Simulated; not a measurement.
`C[SiH](F)[SiH2]F` + H₂ → `C[SiH2][SiH2]F` + H–F at 400 K and 1 bar (hydrogenolysis of the Si–F bond).

Computed with an electronic-structure code on PBE0-D4/def2-TZVP structures; ΔE is electronic, products minus reactants. CCSD(T)/CBS is the MP2 limit (def2-TZVPP, def2-QZVPP) plus CCSD(T) − MP2 in def2-TZVPP, frozen cores. This one scheme is used for every species. One conformer a species, not always the lowest.

```
           species  CCSD(T)/CBS energy (Eh)  H − E (kJ/mol)  S (J/(mol·K))
`C[SiH](F)[SiH2]F`               -819.53717           217.0          412.1
                H₂                 -1.17544            38.0          139.0
  `C[SiH2][SiH2]F`               -720.27653           227.3          386.6
               H–F               -100.39570            36.5          182.2
```

H − E and S are ideal-gas, rigid-rotor, harmonic terms from PBE0-D4/def2-TZVP, for one conformer and one mirror image of each species. For small species the MP2-based limit differs from directly extrapolated CCSD(T) by up to some mEh (0.8 for H₂); such offsets cancel only in part. 1 Eh = 2625.50 kJ/mol, R = 8.31446 J/(mol·K).

Question: By hand: ΔE, ΔH, ΔS and ΔG.

Answer: ΔE = (-720.27653) + (-100.39570) − (-819.53717) − (-1.17544) = 0.04038 Eh = 106.0 kJ/mol. Δ(H − E) = 227.3 + 36.5 − 217.0 − 38.0 = 8.8, so ΔH = 114.8 kJ/mol. ΔS = 386.6 + 182.2 − 412.1 − 139.0 = 17.7 J/(mol·K). ΔG = 114.8 − 400 × (17.7)/1000 = 107.7 kJ/mol.

Question: By hand: the equilibrium constant, and the temperature at which ΔG would vanish if ΔH and ΔS stayed fixed.

Answer: log₁₀ K = −ΔG/(RT ln 10) = -14.1. ΔG = 0 at ΔH/ΔS = 6486 K, far beyond where these terms or the molecules hold.

ΔH outweighs TΔS. A doubt of 5 kJ/mol in ΔE shifts log₁₀ K by 0.7 here. Other conformers and mirror images would add mixing entropy, several J/(mol·K) or more a flexible species. Modes under 60 cm⁻¹, often nearly free rotors, make the harmonic entropy too high. These are equilibria of isolated gas molecules and say nothing of rates. Largest T1 diagnostic: 0.012 (customary marks: 0.02 for closed shells, 0.045 for open ones).

Wall-clock times of runs on species here (2 to 11 atoms): CCSD(T)/def2-QZVPP single point (2 runs), 0.15 to 0.75 s each on 2 threads; PBE0-D4/def2-TZVPP single point (4 runs), 0.05 to 2.9 s each on 2 to 4 threads; PBE0-D4/def2-TZVP relaxation (4 runs), 0.15 to 21 s each on 2 to 4 threads; MP2/def2-QZVPP single point (2 runs), 14 to 20 s each on 4 threads; CCSD(T)/def2-TZVPP single point (4 runs), 0.1 s to 2.7 min each on 2 to 4 threads; PBE0-D4/def2-TZVP vibrational analysis (4 runs), 0.15 s to 2.2 min each on 2 to 4 threads. They ran on AMD EPYC 7B13 or Arm Neoverse V1 (where recorded). Some hosts were shared with other jobs. The program was a development build.
